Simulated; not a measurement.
Results of a calculation; reference values are marked as such.
Bk+, 96 electrons, occupied as [Rn] 5f9 7s0.5 6d0.5 (fractional occupations, a model configuration). Level of theory: Dirac Kohn-Sham, PBEsol, spin-unpolarised, spherical densities, finite nucleus; open shells fill j = l - 1/2 first; Fermi nuclear charge, rms radius 5.82 fm (estimated from 0.836 A^(1/3) + 0.57 fm) (a radial shooting solver on a logarithmic mesh with Libxc functionals).

X-ray form factor f0, the Fourier transform of the density (f0(0) = 96):

sin(theta)/lambda (1/angstrom)  f0 (electrons)
0.05                                    94.780
0.1                                     91.569
0.15                                    87.229
0.2                                     82.441
0.25                                    77.630
0.3                                     73.051
0.4                                     65.000
0.5                                     58.418
0.6                                     52.967
0.8                                     44.369
1                                       37.888
1.25                                    31.649
1.5                                     26.636
2                                       19.330

Run time: the run behind this needed 0.28 s on one thread of Intel Xeon Platinum 8488C. The host was shared, so the time is rough.
